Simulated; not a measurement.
C2H2F2, SMILES F/C=C/F.

Geometry: TPSSh-D3(BJ)/def2-SVP.

Two levels are set side by side: PBE/def2-SVPD and ωB97X-V/def2-SVPD. Energy differences of separate SCF runs at the same geometry; the states with an electron removed or added have multiplicity 2 and 2. Differences are taken from unrounded values.

```
quantity                           ωB97X-V
---------------------------------  -------
vertical ionisation energy (eV)      10.35
vertical singlet–triplet gap (eV)     4.35
```

Q: What does PBE give, and how far is it from ωB97X-V? (The exact figures need the calculation; the answer reports its results.)

A: 
```
quantity                             PBE  PBE minus ωB97X-V
---------------------------------  -----  -----------------
vertical ionisation energy (eV)    10.19              -0.16
vertical singlet–triplet gap (eV)   4.29              -0.06
```

On these quantities the two levels nearly agree.
